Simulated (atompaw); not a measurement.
# Bi PAW (atompaw): all-electron and pseudo phase curves

Bi, PAW, made with atompaw 4.2.0.5 (PBE, scalar-relativistic). Core [Xe] 4f14 5d10, reference 6s2 6p3. Waves: 6s (bound): rc 3.00 bohr; 6s channel at -0.81 Ry: rc 3.00 bohr; 6p (bound): rc 3.00 bohr; 6p channel at 3.4 Ry: rc 3.00 bohr; 6d channel at 0.45 Ry: rc 3.00 bohr. Local part: bessel scheme, radius 2.20 bohr. Core correction: smooth core density matched at 1.70 bohr. Augmentation charge: gaussian compensation charge, radius 2.80 bohr; PAW radius 3.00 bohr; waves and projectors: custom polynom2 7 10 vanderbiltortho.

The phase is arctan(r·u′/u) with u = r·R(r), unwrapped; energies in Ry, scanned from -3 to 5 Ry. A pole is an energy at which the radial function vanishes at the test radius. The pseudo phase is shifted by a multiple of π to meet the all-electron one at the reference energy, and phase errors are pseudo minus all-electron; the curves can meet again beyond the range given. Levels narrower than the energy grid can be missing from the lists of poles.

```json
{"channel": "s", "radius (bohr)": "3.01", "reference energy (Ry)": "-1.06", "poles, all-electron": "-0.55", "poles, pseudo": "-0.55, 2.92", "unbroken range about the reference energy with phases within 0.05 rad": "below 1.2", "phase error 1 Ry above the reference energy (rad)": "-0.000"}
{"channel": "p", "radius (bohr)": "3.01", "reference energy (Ry)": "-0.34", "poles, all-electron": "0.81", "poles, pseudo": "0.81", "unbroken range about the reference energy with phases within 0.05 rad": "the whole range", "phase error 1 Ry above the reference energy (rad)": "-0.001"}
{"channel": "d", "radius (bohr)": "3.01", "reference energy (Ry)": "0.45", "poles, all-electron": "-1.95, 2.97", "poles, pseudo": "2.25", "unbroken range about the reference energy with phases within 0.05 rad": "-1.7 to 0.9", "phase error 1 Ry above the reference energy (rad)": "-0.079"}
```

Phases in the s channel:

```tsv
E (Ry)	all-electron	pseudo
-3.00	1.329	1.329
-2.52	1.284	1.283
-2.04	1.190	1.190
-1.56	0.844	0.844
-1.08	-1.104	-1.104
-0.60	-1.554	-1.554
-0.12	-1.678	-1.678
0.36	-1.763	-1.765
0.84	-1.862	-1.872
1.32	-2.033	-2.092
1.80	-2.486	-3.035
2.28	-3.650	-4.337
2.76	-4.271	-4.649
3.24	-4.475	-4.840
3.72	-4.571	-5.238
4.20	-4.628	-7.000
4.68	-4.668	-7.547
```

Timing: the atompaw run behind this took 12 s of wall time on one thread (processor not recorded).
